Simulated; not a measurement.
The gradient vanishes at this geometry of SiH3Cl (point group C3v).

```xyz
5

Si    -0.1307    -0.0037    -0.0040
Cl     1.9232     0.0547     0.0589
H     -0.5392    -0.9929    -1.0161
H     -0.6254     1.3358    -0.3653
H     -0.6279    -0.3940     1.3264
```
Charge 0, spin multiplicity 1.

Q: Is this stationary point a minimum or a saddle point for CAM-B3LYP/def2-TZVP, unrestricted? Give the evidence from the Hessian.

A: Minimum. Modes (cm⁻¹): 549, 670, 670, 966, 969, 969, 2281, 2290, 2290. No other multiplicity that converged ends lower. At this point <S²> = 0.00.
